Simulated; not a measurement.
The same path of GeH₄O (6 atoms, charge 0, multiplicity 1) was run twice with different band settings. Lost on the way: Ge1–H4. Made: O2–H4.

Method: RKS B3LYP-D4/def2-SVP.

Relaxed end points:

```xyz
6
Properties=species:S:1:pos:R:3
Ge 0.316 -0.019 0.054
O 0.662 -0.115 1.810
H -0.140 -0.170 2.346
H 1.704 0.055 -0.600
H -0.516 1.245 -0.267
H -0.453 -1.277 -0.416
```

```xyz
6
Properties=species:S:1:pos:R:3
Ge 0.032 0.283 -0.804
O 1.058 0.152 1.201
H 0.434 -0.267 1.812
H 1.815 -0.450 1.138
H -1.098 1.115 -0.028
H -0.668 -1.114 -0.393
```

Common settings: movable images 9; climbing image yes; spring 5.0 eV/Å²; optimiser quadratic models (default); start path through a guess of the saddle point; force threshold 0.05 eV/Å; end points relaxed.

| run | iteration limit |
| --- | --- |
| 1 | 60 |
| 2 | 10 |

Question: What does each run give, and how far can it be trusted?

Answer: Run 1: converged after 12 iterations, highest image 2.498 eV above the first end. The profile has 2 maxima (images 1, 6) with wells between them (image 3): this band takes more than one step, which may be the mechanism or a detour left from its start path. A vibrational analysis at the climbing image gives one clearly imaginary mode, 1392i cm⁻¹: a first-order saddle point.
Run 2: not converged after 10 iterations, highest image 2.500 eV above the first end. The band didn't meet its force threshold, so its energies are provisional: the largest band force was still 0.11 eV/Å, and over the last iterations the top moved between 2.46 and 2.50 eV.
The orbitals stay closed-shell, which can raise the energy where a bond breaks towards radicals; this wasn't checked here.

Cost: 5 timed runs behind this (1 unconverged or failed) lasted 12 s to 3.1 min of wall time each (median 44 s), on one thread of Arm Neoverse V1. Of these: B3LYP-D4/def2-SVP relaxation (2 runs, 6 atoms), 12 to 18 s each; B3LYP-D4/def2-SVP vibrational analysis, 44 s; B3LYP-D4/def2-SVP path search (6 atoms), 3.1 min. Each time covers all that its run computed. The hosts were shared, and the program was a development build.
